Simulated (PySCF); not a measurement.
A PySCF script (with the pyscf-properties extension) for the NMR shieldings of `S(C)[BH][GeH2][CH3]`, C2H9BGeS, on a GFN2-xTB geometry:

```python
import basis_set_exchange as bse
import numpy as np
from pyscf import gto, dft
from pyscf.prop import nmr

atoms = """
C     1.990012    0.801344   -0.867251
S     2.278943   -0.137700    0.676744
B     0.815927   -1.046472    0.940205
Ge   -0.826184   -0.972301   -0.228408
C    -1.994492    0.581165    0.150445
H     1.846447    0.106729   -1.689300
H     1.117480    1.435641   -0.747659
H     2.870302    1.410404   -1.042734
H     0.842190   -1.704727    1.907022
H    -0.568231   -0.932215   -1.718563
H    -1.701901   -2.190353   -0.096153
H    -2.362667    0.531366    1.171854
H    -2.849732    0.596079   -0.517966
H    -1.458771    1.520567    0.034620
"""
names = dict.fromkeys(["C", "S", "B", "Ge", "H"], "pcSseg-1")
basis = {el: gto.basis.parse(bse.get_basis(n, elements=[el], fmt="nwchem")) for el, n in names.items()}
mol = gto.M(atom=atoms, basis=basis, charge=0, verbose=0)
mf = dft.RKS(mol, xc="PBE0")
mf.grids.level = 2
mf.grids.alignment = dft.numint.BLKSIZE   # the property module wants whole blocks of grid points
mf.conv_tol = 1e-9
mf.kernel()

calc = nmr.RKS(mf)   # GIAO
C = mf.mo_coeff
Co = C[:, mf.mo_occ > 0]
resp = mf.gen_response(singlet=True, hermi=2)
def vind(x):   # induced exchange potential for any number of trial vectors
    d = np.einsum("pi,xij,qj->xpq", C, 2 * x.reshape(-1, C.shape[1], Co.shape[1]), Co, optimize=True)
    return np.einsum("xpq,pi,qj->xij", resp(d - d.transpose(0, 2, 1)), C, Co, optimize=True).ravel()
mo1, _ = nmr.rhf.solve_mo1(calc, with_cphf=vind)
sigma = calc.kernel(mo1)
for i, s in enumerate(sigma):   # ppm
    w = np.linalg.eigvalsh((s + s.T) / 2)
    print("%2d %-2s iso %8.1f  s11 %8.1f  s22 %8.1f  s33 %8.1f" % (i, mol.atom_pure_symbol(i), w.mean(), *w))
```

Problem. What are the results?

Solution. 
```
 0 C  iso    163.6  s11    149.7  s22    156.5  s33    184.4
 1 S  iso    312.6  s11    -67.1  s22    441.8  s33    563.0
 2 B  iso     20.0  s11    -68.0  s22     -3.0  s33    131.1
 3 Ge iso   1610.4  s11   1561.0  s22   1590.1  s33   1680.0
 4 C  iso    195.2  s11    192.5  s22    193.8  s33    199.2
 5 H  iso     28.8  s11     24.6  s22     28.0  s33     34.0
 6 H  iso     29.2  s11     24.1  s22     29.4  s33     34.2
 7 H  iso     29.3  s11     24.1  s22     27.0  s33     36.8
 8 H  iso     23.3  s11     18.1  s22     25.0  s33     26.7
 9 H  iso     28.0  s11     21.5  s22     23.9  s33     38.4
10 H  iso     28.2  s11     21.8  s22     22.4  s33     40.3
11 H  iso     31.5  s11     26.1  s22     28.4  s33     40.0
12 H  iso     31.3  s11     26.1  s22     27.8  s33     40.2
13 H  iso     31.6  s11     25.4  s22     30.2  s33     39.2
```

These numbers come from an equivalent density-fitted implementation of the same equations, which agrees with the script to about 0.01 ppm for H and up to a few tenths of a ppm for heavy atoms, so last digits may differ.

Relativistic effects, spin–orbit coupling among them, are left out; they matter for Ge and for the light atoms bonded to it.

Size and cost of the density-fitted run: 161 basis functions, 36 s wall time on 1 thread of an Arm Neoverse N1, shared host; peak memory 0.81 GiB.
